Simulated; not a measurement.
Results of a calculation; reference values are marked as such.
Sg+, configuration [Rn] 5f14 6d3 7s2.

Code: a radial shooting solver on a logarithmic mesh with Libxc functionals. Model: Dirac Kohn-Sham, PBEsol, spin-unpolarised, spherical densities, point nucleus; open shells are shared between the two j in proportion to 2j + 1.

Energy parts (hartree):
part                        energy
total                  -40818.5356
kinetic                 55829.8490
electron-nucleus      -110806.1081
Hartree                 14778.2842
exchange-correlation     -620.5607

Orbitals (lengths in bohr, moments of r in powers of bohr; r(max) is where P^2 peaks; r(90%) holds 90 % of the orbital's charge):
orbital  occ.  eigenvalue (hartree)      <r>      <r^2>  r(90%)    r(max)
1s1/2       2             -6096.646  0.01082  0.0001688  0.0204  0.006026
2s1/2       2             -1206.667  0.04452   0.002428  0.0715   0.03828
2p1/2       2             -1167.299  0.03520   0.001611  0.0610   0.02593
2p3/2       4             -873.5881  0.04758   0.002765  0.0775   0.03693
3s1/2       2             -318.0489   0.1172    0.01592   0.174    0.1095
3p1/2       2             -300.4569   0.1092    0.01409   0.167    0.1004
3p3/2       4             -230.3095   0.1313    0.02009   0.197    0.1219
3d3/2       4             -204.6654   0.1122    0.01480   0.175   0.09255
3d5/2       6             -191.9265   0.1184    0.01634   0.183   0.09794
4s1/2       2             -87.93952   0.2522    0.07203   0.362    0.2425
4p1/2       2             -79.76247   0.2487    0.07068   0.361    0.2376
4p3/2       4             -60.22511   0.2899    0.09551   0.418    0.2775
4d3/2       4             -47.97346   0.2821    0.09169   0.417    0.2636
4d5/2       6             -44.65736   0.2934    0.09896   0.432    0.2742
4f5/2       6             -28.52190   0.2738    0.08681   0.419    0.2262
4f7/2       8             -27.57029   0.2792    0.09007   0.426    0.2307
5s1/2       2             -21.57920   0.5053     0.2858   0.712    0.4876
5p1/2       2             -18.10451   0.5177     0.3014   0.735    0.4954
5p3/2       4             -12.76734   0.6019     0.4069   0.854    0.5727
5d3/2       4              -7.84862   0.6471     0.4753   0.936    0.5985
5d5/2       6              -7.07684   0.6742     0.5159   0.976    0.6216
6s1/2       2              -3.66550    1.080      1.302    1.53    0.9982
6p1/2       2              -2.54880    1.180      1.563    1.69     1.066
6p3/2       4              -1.61770    1.439      2.329    2.08     1.276
5f5/2       6              -1.48338   0.8527     0.8623    1.32    0.6981
5f7/2       8              -1.34735   0.8767     0.9136    1.36    0.7127
7s1/2       2              -0.52578    2.779      8.655    4.01     2.442
6d3/2     1.2              -0.47260    2.074      5.010    3.17     1.648
6d5/2     1.8              -0.41379    2.226      5.782    3.42     1.756

The highest occupied level is 6d5/2 at -11.260 eV. The density falls to 0.001 e/bohr^3 at r = 4.44 bohr.

Run time: the run behind this took 0.27 s on one thread (processor not recorded).
